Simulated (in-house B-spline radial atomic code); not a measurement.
# Ionising Fm⁹⁺ with different functionals

Computed with an all-electron radial atomic-structure program (B-spline basis): four-component Dirac-Coulomb Hamiltonian, Fermi nucleus of rms radius 5.88517 fm, spin-restricted, spherical fractional occupations for the functionals. The ionisation energy is the difference of two self-consistent energies, [Rn] 5f5 → [Rn] 5f4, without Breit or QED terms; ε is the level of the shell that loses the electron (mean over j). The electron is taken from both j subshells in proportion to 2j + 1, so the result is a j average, not the step between ground levels.

Hybrids are left out here: with spherical fractional occupations of an open shell their exact exchange keeps a self-interaction that integer-occupation calculations don't have.

```
           method  rung  ΔSCF (eV)  -ε(5f) (eV)
         LDA VWN5   LDA     162.36       151.11
 relativistic LDA   LDA     162.65       151.39
         LDA PW92   LDA     162.35       151.10
LDA exchange-only   LDA     160.23       149.00
              PBE   GGA     162.09       150.85
           PBEsol   GGA     162.14       150.89
             BLYP   GGA     161.74       150.49
             RPBE   GGA     162.06       150.82
             PW91   GGA          ?            ?
             BP86   GGA          ?            ?
             AM05   GGA     162.21       150.95
             OLYP   GGA     162.97       151.69
```

(1) What does BP86 give?

(2) What does PW91 give?

(3) How do they compare with the NIST value?

Results:

(1) ΔSCF 162.18 eV, and -ε(5f) = 150.93 eV.

(2) ΔSCF 162.18 eV, and -ε(5f) = 150.93 eV.

(3) NIST lists 162 eV ± 2.2 (tabulated theory, ground level to ground level). Errors run from -1.77 to +0.97 eV; all lie within about twice that uncertainty, so the table can't rank the methods.

Timing: 12 timed runs behind this needed 2.4 to 2.7 s of wall time each (median 2.5 s), on one thread (processor not recorded).
